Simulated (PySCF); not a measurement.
[Gd(CN)2]+ at several levels of theory

Computed with PySCF 2.14.0 (density fitting, no spin-orbit coupling) at the geometry relaxed with PBE:

```xyz
5
[Gd(CN)2]+ (singlet in the valence; each metal's 4f electrons, 7 of them, lie in its core potential, out of spins and levels)
Gd    0.0101   -1.2709    0.0000
C    -0.0007    0.0832    1.8232
N    -0.0060    0.7508    2.8006
C    -0.0007    0.0832   -1.8232
N    -0.0060    0.7508   -2.8006
```

| level | basis | state | HOMO (eV) | gap (eV) | charge on Gd1 (e) | population of f-type functions on Gd1 (polarisation alone where 4f lies in the core) | dipole about the centre of mass (D) | largest force component (eV/Å) |
| --- | --- | --- | --- | --- | --- | --- | --- | --- |
| PBE | Gd lcecp-1-SVP with ECP53, C def2-SVP, N def2-SVP | singlet | -12.51 | 3.21 | 1.44 | 0.03 | 7.79 | 0.01 |
| revPBE | the same | singlet | -12.46 | 3.25 | 1.46 | 0.03 | 7.83 | 0.23 |
| TPSSh | the same | singlet | -13.24 | 4.44 | 1.60 | 0.03 | 8.36 | 0.97 |
| BLYP | the same | singlet | -12.39 | 3.06 | 1.40 | 0.03 | 7.77 | 0.25 |
| PBE | Gd lcecp-1-TZVP with ECP53, C def2-TZVP, N def2-TZVP | singlet | -12.59 | 3.29 | 1.74 | 0.02 | 8.00 | 0.71 |

In the lcecp rows the 4f levels are missing from HOMO and gap, and the state counts the valence alone.

Charges are Mulliken's, which hang on the basis. The relaxation used the grid (50, 194), these runs (75, 302) or, all-electron (x2c bases, spin-free X2C Hamiltonian), (99, 590).

Q: What does wB97X with Gd lcecp-1-SVP with ECP53, C def2-SVP, N def2-SVP give here?

A: state singlet, HOMO (eV) -16.35, gap (eV) 9.92, charge on Gd1 (e) 1.66, population of f-type functions on Gd1 (polarisation alone where 4f lies in the core) 0.03, dipole about the centre of mass (D) 9.10, largest force component (eV/Å) 2.02. Time: 4.7 s on 2 threads of Arm Neoverse V1 (shared host), from an already converged density.

In the first row's basis the gap widens with exact exchange: 3.1 to 3.2 eV for BLYP, PBE, revPBE (none); 4.4 eV for TPSSh (a fixed share); 9.9 eV for wB97X (rising or full at long range).

An lcecp potential fixes the number of 4f electrons, so in runs with it no electron can move into or out of that shell.
